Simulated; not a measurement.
`N[CH2][GaH][OH]` + H₂O → `[OH][GaH][OH]` + CH₃NH₂  (formal hydrolysis of a Ga–C bond)

Isolated molecules relaxed with PBE0-D4/def2-TZVP; ΔE leaves out vibrations. CBS: MP2 limit from def2 TZ/QZ plus the TZ coupled-cluster correction, frozen cores. This one scheme is used for every species. Functionals use def2-TZVPP. B3LYP here is the variant with VWN-RPA as its local correlation; programs differ in this. For Ga outer-core shells are correlated without core-valence functions, which leaves a few kJ/mol of doubt a bond. Scalar relativity is left out up to krypton. One conformer a species, not always the lowest.

Q: Is it downhill or uphill in electronic energy at CCSD(T)/CBS, and by how much? (An estimate is asked.)

A: the program gave: Downhill: ΔE = -21.7 kcal/mol.

Q: What do these levels give: PBE-D4, r2SCAN-D4, PBE0-D4, B3LYP-D4, ωB97X-V, B2PLYP, PBE0, MP2/def2-TZVPP, HF/def2-QZVPP, SCS-MP2/def2-QZVPP, MP2/CBS(def2), CCSD/CBS(def2)? (An estimate is asked.)

A: the program gave: PBE-D4 -20.0, r2SCAN-D4 -22.9, PBE0-D4 -21.0, B3LYP-D4 -22.2, ωB97X-V -23.4, B2PLYP -24.1, PBE0 -21.7, MP2/def2-TZVPP -23.5, HF/def2-QZVPP -28.0, SCS-MP2/def2-QZVPP -24.0, MP2/CBS(def2) -22.2, CCSD/CBS(def2) -22.3 kcal/mol.

Largest T1 diagnostic among the species: 0.015.

The D4 term adds +1.3 kcal/mol with B3LYP and +0.7 kcal/mol with PBE0; it sums over pairs of atoms, weighted by their polarisabilities, and B3LYP, whose exchange is more repulsive, gets the larger term. In def2-TZVPP, CCSD(T) changes the Hartree–Fock value by +4.6 kcal/mol (the triples alone add +0.5 kcal/mol) and MP2 changes it by +4.2 kcal/mol.

Wall times of runs on species here (3 to 10 atoms): PBE-D4/def2-TZVPP single point (4 runs), 0.25 to 2 s each on 2 to 4 threads; CCSD(T)/def2-QZVPP single point, 1.4 s on 2 threads; MP2/def2-QZVPP single point (3 runs), 4.9 to 19 s each on 2 to 4 threads; PBE0-D4/def2-TZVP vibrational analysis (3 runs), 0.8 to 31 s each on 2 to 4 threads. They ran on Arm Neoverse V1 or Arm Neoverse V2 (where recorded). Some hosts were shared, so the times are rough. The program was a development build.
